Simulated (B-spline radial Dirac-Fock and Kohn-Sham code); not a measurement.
Method: Dirac-Hartree-Slater photoionisation with all multipoles and Dirac-Fock thresholds. Computed with a radial B-spline solver. Kinetic energies are from the vacuum level. Open shells are spread statistically over j, without multiplet splitting. Without correlation, outer binding energies are uncertain by a few eV, most for open f shells.

Question: A free atom or ion in its tabulated ground configuration is ionised with 986 eV photons and gives these photoelectron lines. Identify it and assign the lines.

```
kinetic energy (eV)  relative cross section
              182.0                    75.7
              207.3                   100.0
              367.7                     1.1
              465.6                    0.69
              607.7                     4.3
              751.7                     4.1
              772.7                     6.7
              909.2                    0.16
              935.5                    0.78
              939.1                     7.7
              942.7                    10.0
              970.2                   0.041
```

Answer: Sg⁺, [Rn] 5f14 6d3 7s2. Binding energies are hν less the kinetic energy: 4f5/2 804.0 eV, 4f7/2 778.7 eV, 5s 618.3 eV, 5p1/2 520.4 eV, 5p3/2 378.3 eV, 5d3/2 234.3 eV, 5d5/2 213.3 eV, 6p1/2 76.81 eV, 6p3/2 50.53 eV, 5f5/2 46.88 eV, 5f7/2 43.27 eV, 7s 15.84 eV.

Question: A free atom or ion in its tabulated ground configuration is ionised with Al Kα (taken as 1486.9 eV) photons and gives these photoelectron lines. Identify it and assign the lines.

```
kinetic energy (eV)  relative cross section
             1028.3                    41.3
             1114.4                    51.3
             1128.3                   100.0
             1280.0                    54.4
             1282.3                    78.9
             1406.4                     7.0
             1432.2                     6.8
             1434.0                    13.2
             1465.3                    0.77
             1465.4                     1.1
```

Answer: Zr²⁺, [Kr] 4d2. Binding energies are hν less the kinetic energy: 3s 458.6 eV, 3p1/2 372.5 eV, 3p3/2 358.6 eV, 3d3/2 206.9 eV, 3d5/2 204.6 eV, 4s 80.50 eV, 4p1/2 54.70 eV, 4p3/2 52.91 eV, 4d3/2 21.60 eV, 4d5/2 21.48 eV.

Question: A free atom or ion in its tabulated ground configuration is ionised with 5420 eV photons and gives these photoelectron lines. Identify it and assign the lines.

```
kinetic energy (eV)  relative cross section
             4303.9                   100.0
             4451.3                    43.9
             4471.4                    81.6
             5278.1                    14.4
             5324.4                     5.3
             5327.0                     9.9
             5402.5                    0.36
             5402.8                    0.52
```

Answer: Cu⁺, [Ar] 3d10. Binding energies are hν less the kinetic energy: 2s 1116.1 eV, 2p1/2 968.7 eV, 2p3/2 948.6 eV, 3s 141.9 eV, 3p1/2 95.56 eV, 3p3/2 93.04 eV, 3d3/2 17.47 eV, 3d5/2 17.22 eV.

Question: A free atom or ion in its tabulated ground configuration is ionised with 6610 eV photons and gives these photoelectron lines. Identify it and assign the lines.

```
kinetic energy (eV)  relative cross section
             5286.7                   100.0
             5448.3                    42.3
             5475.4                    77.7
             6429.5                    14.9
             6482.7                     5.4
             6486.3                     9.9
             6575.3                    0.43
             6575.7                    0.61
             6591.2                     1.2
```

Answer: Ga⁺, [Ar] 3d10 4s2. Binding energies are hν less the kinetic energy: 2s 1323.3 eV, 2p1/2 1161.7 eV, 2p3/2 1134.6 eV, 3s 180.5 eV, 3p1/2 127.3 eV, 3p3/2 123.7 eV, 3d3/2 34.72 eV, 3d5/2 34.29 eV, 4s 18.75 eV.

Of two of the runs behind this, the shorter took 3.8 s of wall time and the longer 3.9 s, on one thread of Arm Neoverse V1 or Intel Xeon Platinum 8375C (Ice Lake). The hosts were shared, so the times are rough.
